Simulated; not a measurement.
Reactions of CH9AlSiSn, SMILES `[CH3][AlH][SiH2][SnH3]`.

Program: an electronic-structure code. Geometries: PBE0-D4/def2-TZVP. ΔE: electronic, gas phase. CBS: MP2 limit from def2 TZ/QZ plus the TZ coupled-cluster correction, frozen cores. This one scheme is used for every species. DFT in def2-TZVPP. Elements past krypton have def2 core potentials. For Br, Ge, Sn outer-core shells are correlated without core-valence functions, which leaves a few kJ/mol of doubt a bond. Scalar relativity is left out up to krypton. Each species was taken in one conformer, which may not be the lowest. Close contacts that the SMILES don't draw, and that count in the energies: H···Al 1.98 Å in `[CH3][AlH][SiH2]S[SiH3]`.

```tsv
reaction	CCSD(T)/CBS(def2) (eV)
`[CH3][AlH][SiH2][SnH3]` + H–F → `F[SiH2][SnH3]` + `[CH3][AlH2]`	?
`[CH3][AlH][SiH2][SnH3]` + `C=C(Br)OC` → `CO[SiH2][SnH3]` + `C=[C](Br)[AlH][CH3]`	-1.41
`[CH3][AlH][SiH2][SnH3]` + `F[CH2][GeH3]` → `[CH3][AlH][CH2][GeH3]` + `F[SiH2][SnH3]`	-2.35
`[CH3][AlH][SiH2][SnH3]` + `NCF` → `FC[NH][SnH3]` + `[CH3][AlH][SiH3]`	0.48
`[CH3][AlH][SiH2][SnH3]` + `[SiH3]S` → `[CH3][AlH][SiH2]S[SiH3]` + `[SnH4]`	-0.40
`[CH3][AlH][SiH2][SnH3]` → `[CH3][AlH][SnH3]` + `[SiH2]`	?
`[CH3][AlH][SiH2][SnH3]` + H₂S → `[CH3][AlH][SiH2]S` + `[SnH4]`	-0.12
`[CH3][AlH][SiH2][SnH3]` + `O[SiH3]` → `O[SiH2][SiH2][SnH3]` + `[CH3][AlH2]`	0.15
```

Fill in the missing values. (Best estimate.)

The program gave: `[CH3][AlH][SiH2][SnH3]` + H–F → `F[SiH2][SnH3]` + `[CH3][AlH2]`: -0.97 eV; `[CH3][AlH][SiH2][SnH3]` → `[CH3][AlH][SnH3]` + `[SiH2]`: +2.43 eV.

Largest T1 diagnostic: 0.014, for `[SiH2]`.

Wall times of runs on species here (2 to 14 atoms): PBE0-D4/def2-TZVPP single point (21 runs), 0.15 to 5 s each; PBE0-D4/def2-TZVP relaxation (21 runs), 0.6 to 85 s each; PBE0-D4/def2-TZVP vibrational analysis (14 runs), 0.9 s to 3.8 min each; CCSD(T)/def2-TZVPP single point (21 runs), 0.25 s to 14 min each. They ran on 2 to 4 threads of various AMD EPYC, Arm Neoverse and Intel Xeon processors (where recorded). Some hosts were shared with other jobs. The program was a development build.
